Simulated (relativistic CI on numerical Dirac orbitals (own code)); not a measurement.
**Sensitivity of the levels of Md12+ to α and to the nuclear radius**

Method of calculation: Dirac-Coulomb-Breit CI, KLI orbitals optimised for each configuration, derivatives by finite differences, unscaled Slater integrals, QED left out (own radial code, finite nucleus).

Configuration list (outside the closed core [Xe] 4f14 5d10 6s2): 5f7 6p2. The list is cut by size and lacks configurations that can hold low levels.

With x = (α/α₀)² − 1 an excitation energy changes as ω = ω₀ + qx; K = 2q/ω₀ is the relative enhancement. Terms are leading LS components, so labels can repeat. The field-shift factor is F = δν/δ⟨r²⟩ for the transition from the lowest level.

Lowest level 5f7 6p2 10P°_7/2.

```
           Level  ω₀ (cm⁻¹)  q (cm⁻¹)         K  F (GHz/fm²)
 5f7 6p2 4H°_7/2    25988.5    -17990     -1.38        -0.28
 5f7 6p2 6D°_5/2    37161.5     -4412    -0.237         3.65
 5f7 6p2 6I°_7/2    39735.7     233.5    0.0118         5.08
 5f7 6p2 6I°_9/2    40408.8     -7434    -0.368         3.51
 5f7 6p2 6P°_3/2    43944.5      1687    0.0768         6.65
5f7 6p2 6I°_17/2    45457.9     -4012    -0.177         5.88
5f7 6p2 6I°_11/2    47108.5    -843.6   -0.0358         6.26
5f7 6p2 6I°_13/2    49544.9     639.2    0.0258         6.95
 5f7 6p2 6I°_9/2    50231.6      3426     0.136         6.43
5f7 6p2 6I°_15/2    51102.4      4754     0.186         7.75
 5f7 6p2 4D°_7/2    53975.5    -248.7  -0.00921         6.88
 5f7 6p2 4G°_5/2    56877.9    -377.2   -0.0133         6.26
5f7 6p2 6G°_11/2    59837.6     542.7    0.0181         6.03
 5f7 6p2 6I°_7/2    60176.8     10440     0.347         9.28
 5f7 6p2 4F°_9/2    61731.4    -182.3  -0.00591         7.65
 5f7 6p2 6D°_5/2    61995.0     10550      0.34         9.77
 5f7 6p2 6D°_1/2    62615.4     16330     0.522         11.1
 5f7 6p2 6G°_3/2    63301.1      2813    0.0889         7.41
 5f7 6p2 6D°_3/2    63886.6     15230     0.477           11
5f7 6p2 4N°_17/2    64225.6      2716    0.0846         9.97
5f7 6p2 4H°_13/2    66088.1     -3316      -0.1         6.54
5f7 6p2 4G°_11/2    66754.4    -155.6  -0.00466         8.77
5f7 6p2 6G°_13/2    67954.8      6198     0.182         9.39
```

At this charge energies of transitions that change n are usually good to better than 1 %, and those within a shell (Δn = 0) to a few per cent. Terms inside the open d or f shell come out 10 to 20 % too wide with unscaled integrals. Levels and lines within the n = 5 or 6 shells can be off by up to 10 % or somewhat more, and those that change n by about 2 %, since core polarisation is missing.
